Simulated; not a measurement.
Ac37+, configuration [Kr] 4d10 4f6 (the NIST ground configuration).

Method: scalar-relativistic Kohn-Sham, SOGGA, spin-polarised, spherical densities, finite nucleus; open shells are filled with parallel spins first (spin-orbit coupling, left out, can overturn this in heavy ions); Fermi nuclear charge, rms radius 5.6697 fm; computed with a radial shooting solver on a logarithmic mesh with Libxc functionals.

Energy parts (eV):
total: -678233.30
kinetic: 789441.89
electron-nucleus: -1634162.16
Hartree: 176878.84
exchange-correlation: -10391.87

Orbitals (lengths in bohr, moments of r in powers of bohr):
| orbital | occ. | eigenvalue (eV) | <r> |
|---|---|---|---|
| 1s down | 1 | -108358.5 | 0.01434 |
| 1s up | 1 | -108358.5 | 0.01434 |
| 2s up | 1 | -21145.91 | 0.06022 |
| 2s down | 1 | -21145.50 | 0.06022 |
| 2p up | 3 | -17994.78 | 0.05562 |
| 2p down | 3 | -17994.43 | 0.05562 |
| 3s up | 1 | -6308.498 | 0.1549 |
| 3s down | 1 | -6299.565 | 0.1547 |
| 3p up | 3 | -5423.719 | 0.1581 |
| 3p down | 3 | -5414.401 | 0.1580 |
| 3d up | 5 | -4618.696 | 0.1435 |
| 3d down | 5 | -4611.470 | 0.1433 |
| 4s up | 1 | -2505.072 | 0.3254 |
| 4s down | 1 | -2492.561 | 0.3258 |
| 4p up | 3 | -2199.528 | 0.3440 |
| 4p down | 3 | -2187.845 | 0.3446 |
| 4d up | 5 | -1887.136 | 0.3485 |
| 4d down | 5 | -1875.509 | 0.3494 |
| 4f up | 6 | -1571.048 | 0.3291 |
| 4f down | 0 | -1557.500 | 0.3303 |

The highest occupied level is 4f up at -1571.0 eV. The spin density at the nucleus is -94.1 e/bohr^3 (1s 0.2, 2s -23.0, 3s -187.2, 4s 115.9).

Cost: the calculation behind this needed 0.22 s on one thread (processor not recorded).
